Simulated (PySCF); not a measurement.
C3H9NSi, SMILES C/N=C/[SiH2]C.

Coordinates come from a r2SCAN-D4/def2-SVP optimisation. The structure was generated by enumeration; whether it is a known compound was not checked. The values are those of a single conformer.

Two levels are set side by side: PBE/def2-TZVP (PySCF) and r2SCAN/def2-TZVP (PySCF). Same geometry, gas phase. Differences are taken from unrounded values.

| quantity | PBE |
|---|---|
| orbital gap (eV) | 3.90 |
| highest occupied level (eV) | -5.68 |
| lowest empty level (eV) | -1.78 |
| dipole moment (D) | 0.76 |
| mean polarisability (bohr³) | 77.1 |

Task: These are the PBE values. What does r2SCAN give? (The exact figures need the calculation; the answer reports its results.)

Result: 
```csv
quantity,r2SCAN,PBE minus r2SCAN
orbital gap (eV),4.37,-0.46
highest occupied level (eV),-5.96,0.28
lowest empty level (eV),-1.60,-0.18
dipole moment (D),0.77,-0.01
mean polarisability (bohr³),75.0,2.1
```

Rough cost on one machine, each run with all the roots and properties that it gave: r2SCAN against PBE about 2 times.
